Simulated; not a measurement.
Am II, configuration [Hg] 5f7 6p5 7s1 6d1 (not the ground configuration).

Method: Dirac Kohn-Sham, LDA (Slater exchange, Perdew-Wang correlation), spin-unpolarised, spherical densities, finite nucleus; open shells fill j = l - 1/2 first; Fermi nuclear charge, rms radius 5.9048 fm; computed with a radial shooting solver on a logarithmic mesh with Libxc functionals.

Energy parts (eV):
part                       energy
total                  -829408.08
kinetic                1032030.63
electron-nucleus      -2155555.96
Hartree                 307526.30
exchange-correlation    -13409.05

Orbitals (lengths in bohr, moments of r in powers of bohr; r(max) is where P^2 peaks; r(90%) holds 90 % of the orbital's charge):
orbital  occ.  eigenvalue (eV)  r(90%)    r(max)  small-component weight
1s1/2       2        -124994.8  0.0242  0.007671                1.37e-01
2s1/2       2        -23641.21  0.0854   0.04625                3.25e-02
2p1/2       2        -22858.01  0.0737   0.03266                3.28e-02
2p3/2       4        -18368.52  0.0878   0.04200                2.73e-02
3s1/2       2        -6033.948   0.207    0.1308                1.12e-02
3p1/2       2        -5669.380   0.199    0.1207                1.12e-02
3p3/2       4        -4626.409   0.226    0.1392                9.59e-03
3d3/2       4        -4041.876   0.201    0.1067                9.49e-03
3d5/2       6        -3833.909   0.209    0.1115                9.10e-03
4s1/2       2        -1569.851   0.436    0.2904                4.13e-03
4p1/2       2        -1402.578   0.437    0.2858                4.03e-03
4p3/2       4        -1126.000   0.490    0.3214                3.41e-03
4d3/2       4        -857.9038   0.495    0.3085                3.20e-03
4d5/2       6        -807.5503   0.510    0.3186                3.05e-03
4f5/2       6        -454.2765   0.512    0.2685                2.71e-03
4f7/2       8        -440.7906   0.520    0.2729                2.65e-03
5s1/2       2        -358.7260   0.885    0.5977                1.38e-03
5p1/2       2        -291.7794   0.924    0.6125                1.28e-03
5p3/2       4        -223.3725    1.04    0.6854                1.05e-03
5d3/2       4        -124.8284    1.18    0.7347                8.51e-04
5d5/2       6        -114.6621    1.22    0.7584                8.01e-04
5f5/2       6         -11.3286    2.12    0.9506                3.73e-04
5f7/2       1         -10.1480    2.22    0.9706                3.52e-04
6s1/2       2         -58.8846    1.97     1.266                3.31e-04
6p1/2       2         -39.3469    2.23     1.378                2.64e-04
6p3/2       3         -28.4859    2.61     1.584                1.94e-04
6d3/2       1          -8.3218    4.33     2.208                7.57e-05
6d5/2       0          -7.6827    4.57     2.329                6.71e-05
7s1/2       1          -9.9179    5.17     3.178                4.77e-05

The highest occupied level is 6d3/2 at -8.322 eV. The electron density at the nucleus is 7.848e+06 e/bohr^3. Summed over all electrons, <r^2> = 75.85 bohr^2, which gives a Langevin (diamagnetic) susceptibility term of -60.1 x 10^-6 cm^3/mol.

Timing: the calculation behind this needed 0.24 s of wall time on one thread (processor not recorded).
